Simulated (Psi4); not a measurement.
CH7Si2, charge +1, singlet, at a GFN2-xTB geometry (a state made from the parent by changing its charge); MP4/def2-SV(P) (Psi4).

Psi4 was given this input:
```
memory 2 GB

molecule mol {
1 1
  Si    1.622800    0.326181   -0.176232
  C     0.090409   -0.652429   -0.483989
  Si   -1.586038   -0.010797    0.389954
  H     2.511824    0.059703    0.946613
  H     2.004163    1.466403   -0.998794
  H    -0.132606   -0.691937   -1.553847
  H     0.220634   -1.685346   -0.149059
  H    -2.602477   -0.974977   -0.008188
  H    -1.782920    1.334345   -0.141180
  H    -1.275745   -0.008982    1.816285
}

set basis def2-sv(p)
set reference rhf

energy('mp4')
print_variables()
```

The log (banner, timings and long lists left out):

```
   => Loading Basis Set <=

    Name: DEF2-SV(P)
    Role: ORBITAL
    Keyword: BASIS

         ---------------------------------------------------------
                                   SCF
               by Justin Turney, Rob Parrish, Andy Simmonett
                          and Daniel G. A. Smith
                              RHF Reference
         ---------------------------------------------------------

  ==> Geometry <==

    Molecular point group: c1
    Full point group: C1

    Geometry (in Angstrom), charge = 1, multiplicity = 1:

       Center              X                  Y                   Z               Mass
    ------------   -----------------  -----------------  -----------------  -----------------
         SI           1.608828317752     0.319653520380    -0.177332630176    27.976926534650
         C            0.076437317752    -0.658956479620    -0.485089630176    12.000000000000
         SI          -1.600009682248    -0.017324479620     0.388853369824    27.976926534650
         H            2.497852317752     0.053175520380     0.945512369824     1.007825032230
         H            1.990191317752     1.459875520380    -0.999894630176     1.007825032230
         H           -0.146577682248    -0.698464479620    -1.554947630176     1.007825032230
         H            0.206662317752    -1.691873479620    -0.150159630176     1.007825032230
         H           -2.616448682248    -0.981504479620    -0.009288630176     1.007825032230
         H           -1.796891682248     1.327817520380    -0.142280630176     1.007825032230
         H           -1.289716682248    -0.015509479620     1.815184369824     1.007825032230

  Running in c1 symmetry.

  Rotational constants: A =      0.66523  B =      0.09340  C =      0.08839 [cm^-1]
  Rotational constants: A =  19943.20473  B =   2799.99163  C =   2649.87531 [MHz]
  Nuclear repulsion =  139.766372971422726

  Charge       = 1
  Multiplicity = 1
  Electrons    = 40
  Nalpha       = 20
  Nbeta        = 20

  ==> Algorithm <==

  SCF Algorithm Type is PK.
  DIIS enabled.
  MOM disabled.
  Fractional occupation disabled.
  Guess Type is SAD.
  Energy threshold   = 1.00e-08
  Density threshold  = 1.00e-08
  Integral threshold = 1.00e-12

  ==> Primary Basis <==

  Basis Set: DEF2-SV(P)
    Blend: DEF2-SV(P)
    Number of shells: 36
    Number of basis functions: 64
    Number of Cartesian functions: 67
    Spherical Harmonics?: true
    Max angular momentum: 2

  ==> Integral Setup <==

  Using in-core PK algorithm.
   Calculation information:
      Number of atoms:                  10
      Number of AO shells:              36
      Number of primitives:             76
      Number of atomic orbitals:        67
      Number of basis functions:        64

      Integral cutoff                 1.00e-12
      Number of threads:                 1

  Performing in-core PK
  Using 4328480 doubles for integral storage.
  We computed 210367 shell quartets total.
  Whereas there are 222111 unique shell quartets.

  ==> DiskJK: Disk-Based J/K Matrices <==

    J tasked:                  Yes
    K tasked:                  Yes
    wK tasked:                  No
    Schwarz Cutoff:          1E-12

  Minimum eigenvalue in the overlap matrix is 7.6011294562E-03.
  Reciprocal condition number of the overlap matrix is 1.4238407956E-03.
    Using symmetric orthogonalization.

  ==> Pre-Iterations <==

  SCF Guess: Superposition of Atomic Densities via on-the-fly atomic UHF (no occupation information).

   -------------------------
    Irrep   Nso     Nmo
   -------------------------
     A         64      64
   -------------------------
    Total      64      64
   -------------------------

  ==> Iterations <==

                        Total Energy        Delta E     RMS |[F,P]|

   @RHF iter SAD:  -618.79698131798693   -6.18797e+02   0.00000e+00
   @RHF iter   1:  -619.21222080068890   -4.15239e-01   4.73237e-03 ADIIS/DIIS
   @RHF iter   2:  -619.27940064141148   -6.71798e-02   1.89688e-03 ADIIS/DIIS
   @RHF iter   3:  -619.28918783592155   -9.78719e-03   5.70518e-04 ADIIS/DIIS
   @RHF iter   4:  -619.29049989995917   -1.31206e-03   9.10973e-05 DIIS
   @RHF iter   5:  -619.29055769887441   -5.77989e-05   2.84638e-05 DIIS
   @RHF iter   6:  -619.29056522718054   -7.52831e-06   8.95967e-06 DIIS
   @RHF iter   7:  -619.29056601504760   -7.87867e-07   2.15348e-06 DIIS
   @RHF iter   8:  -619.29056606439269   -4.93451e-08   4.30692e-07 DIIS
   @RHF iter   9:  -619.29056606594781   -1.55512e-09   9.68565e-08 DIIS
   @RHF iter  10:  -619.29056606602376   -7.59428e-11   2.55520e-08 DIIS
   @RHF iter  11:  -619.29056606602944   -5.68434e-12   7.10271e-09 DIIS
  Energy and wave function converged.

  ==> Post-Iterations <==

    Orbital Energies [Eh]
    ---------------------

    Doubly Occupied:

[...]
    Virtual:

[...]
    Final Occupation by Irrep:
              A
    DOCC [    20 ]
    NA   [    20 ]
    NB   [    20 ]

  @RHF Final Energy:  -619.29056606602944

   => Energetics <=

    Nuclear Repulsion Energy =            139.7663729714227259
    One-Electron Energy =               -1126.0744922703559041
    Two-Electron Energy =                 367.0175532329037651
    Total Energy =                       -619.2905660660294416

Computation Completed

Properties will be evaluated at   0.000000,   0.000000,   0.000000 [a0]

Properties computed using the SCF density matrix

 Multipole Moments:

 ------------------------------------------------------------------------------------
     Multipole            Electronic (a.u.)      Nuclear  (a.u.)        Total (a.u.)
 ------------------------------------------------------------------------------------

 L = 1.  Multiply by 2.5417464519 to convert [e a0] to [Debye]
 Dipole X            :          2.7397097           -1.0825182            1.6571915
 Dipole Y            :          0.7077249           -0.5057203            0.2020046
 Dipole Z            :         -0.1881584           -0.0852679           -0.2734263
 Magnitude           :                                                    1.6917008

 ------------------------------------------------------------------------------------

 MINTS: Wrapper to libmints.
   by Justin Turney

   Calculation information:
      Number of threads:                 1
      Number of atoms:                  10
      Number of AO shells:              36
      Number of SO shells:              36
      Number of primitives:             76
      Number of atomic orbitals:        67
      Number of basis functions:        64

      Number of irreps:                  1
      Integral cutoff                 1.00e-12
      Number of functions per irrep: [  64 ]

 OEINTS: Overlap, kinetic, potential, dipole, and quadrupole integrals
         stored in file 35.

      Computed 2050206 non-zero two-electron integrals.
        Stored in file 33.

        ==> Transform all two-electron integrals <==

	Presorting SO-basis two-electron integrals.
	Sorting File: SO Ints (nn|nn) nbuckets = 1
	Constructing frozen core operators
	Starting first half-transformation.
	Sorting half-transformed integrals.
	First half integral transformation complete.
	Starting second half-transformation.
	Two-electron integral transformation complete.

        **********************************************************
        *                                                        *
        *                   CCSD Integral Sort                   *
        *                                                        *
        **********************************************************

        CC integral sort will use                     44.87 mb

        Number of (ab|cd) temporary files:                2
        Number of (ab|ci) temporary files:                3
        Starting temporary file number:                 270

        *****************************************************
        *                                                   *
        *                        MP4                        *
        *                  Eugene DePrince                  *
        *                                                   *
        *****************************************************

  ==> Input parameters <==

        Freeze core orbitals?                  no
        Use frozen natural orbitals?           no
        r_convergence:                  1.000e-07
        e_convergence:                  1.000e-06
        Number of DIIS vectors:                 8
        Number of frozen core orbitals:         0
        Number of active occupied orbitals:    20
        Number of active virtual orbitals:     44
        Number of frozen virtual orbitals:      0

  ==> Memory <==

        minimum memory requirements for QCISD =        17.78 mb
        (T) algorithm:                                 14.81 mb (low-memory)
        memory requirements for QCISD(T) =             14.81 mb

  ==> Define tiling <==

        v(ab,cd) diagrams will be evaluated in   1 blocks.
        v(ab,ci) diagrams will be evaluated in   1 blocks over ov2.
        v(ab,ci) diagrams will be evaluated in   1 blocks over ov.

  Allocate cpu memory (    30.78 mb).....done.
  Initialize cpu memory..................done.

  ==> MP4(SDQ) <==

        OS MP2 correlation energy:            -0.233730929575
        SS MP2 correlation energy:            -0.059566634361
        MP2 correlation energy:               -0.293297563936
      * MP2 total energy:                   -619.583863629966

        OS MP2.5 correlation energy:          -0.251757442475
        SS MP2.5 correlation energy:          -0.059711138946
        MP2.5 correlation energy:             -0.311468581421
      * MP2.5 total energy:                 -619.602034647451

        OS MP3 correlation energy:            -0.269783955375
        SS MP3 correlation energy:            -0.059855643531
        MP3 correlation energy:               -0.329639598907
      * MP3 total energy:                   -619.620205664936

        OS MP4(SDQ) correlation energy:       -0.278995816178
        SS MP4(SDQ) correlation energy:       -0.056339030554
        MP4(SDQ) correlation energy:          -0.338522174781
      * MP4(SDQ) total energy:              -619.629088240811

        ==> Resort (ov|vv) integrals for low-memory (T) computation <==

        *******************************************************
        *                                                     *
        *                       MP4(T)                        *
        *                                                     *
        *******************************************************

        Using low-memory algorithm.

        num_threads:                      1
        memory requirements:       14.81 mb

        Number of abc combinations: 15180

        Computing (T) correction...

        % complete  total time
              10.0
              20.0
              30.0
              40.0
              50.0
              60.0
              70.0
              80.0
              90.0

        MP4(T) correlation energy:              -0.008341939218

        MP4(SDTQ) correlation energy:           -0.346864113999
      * MP4(SDTQ) total energy:               -619.637430180029

  Variable Map:
  ----------------------------------------------------------------------------
[...]
  Array Variable Map:
  ----------------------------------------------------------------------------
[...]
[...]
```
